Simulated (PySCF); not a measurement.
Mo(NH)2Me2, C2H8MoN2 (singlet state).
Geometry (PBE0-D3(BJ)/def2-SVP, Å), atoms numbered from 1 in this order:
```
atom  x, y, z in Å
Mo1    0.2799   -0.0115    0.2252
N2     0.1673   -0.0632    1.9444
H3     0.5700   -0.0877    2.8791
N4     1.9125    0.0024   -0.3224
H5     2.9200   -0.0031   -0.1782
C6    -0.5993    1.7975   -0.4124
H7    -0.5614    1.8339   -1.5150
H8    -0.0923    2.6917   -0.0197
H9    -1.6501    1.8180   -0.0754
C10   -0.6029   -1.7770   -0.5186
H11   -1.6550   -1.8116   -0.1874
H12   -0.1002   -2.6938   -0.1761
H13   -0.5579   -1.7476   -1.6213
```

Method used: PBE0-D3(BJ)/def2-SVP geometry optimisation, gas phase, def2 core potentials past Kr (PySCF 2.14.0).

(1) Which atoms are bound to Mo1, and at what distances?

(2) List the angles at Mo1.

(3) What is the shape at Mo1?

(4) What are the other bond lengths?

(5) What are the rotational constants (commonest isotopes, rigid rotor)?

Answers

(1) 4 atoms: N4 1.722 Å, N2 1.724 Å, C10 2.109 Å, C6 2.110 Å. The nearest atom not counted as bound is H13, at 2.67 Å (others tie with it).

(2) 
```tsv
angle	degrees	distance of the outer atoms (Å)
C6–Mo1–C10	115.9	3.58
N2–Mo1–N4	112.3	2.86
N2–Mo1–C6	107.4	3.10
N2–Mo1–C10	107.4	3.10
N4–Mo1–C6	107.0	3.09
N4–Mo1–C10	106.9	3.09
```

(3) Distorted tetrahedral: angles from 106.9° to 115.9°; τ4 = (360° − α − β)/141° = 0.93 with α and β the two widest (0 for a square, 1 for a tetrahedron).

(4) N2–H3, N4–H5 1.018 Å; C6–H7 and 5 like bonds 1.103 Å.

(5) A = 3518, B = 2929, C = 2807 MHz: an asymmetric top.

Charge 0, singlet. PBE0-D3(BJ)/def2-SVP frequencies: not computed here.

Time and hardware: the PBE0-D3(BJ)/def2-SVP geometry optimisation behind this (13 atoms in its input) took 1.9 min of wall time on one thread of Intel Xeon at 2.6 GHz, with a peak memory of 0.53 GiB. The host was shared with other jobs.
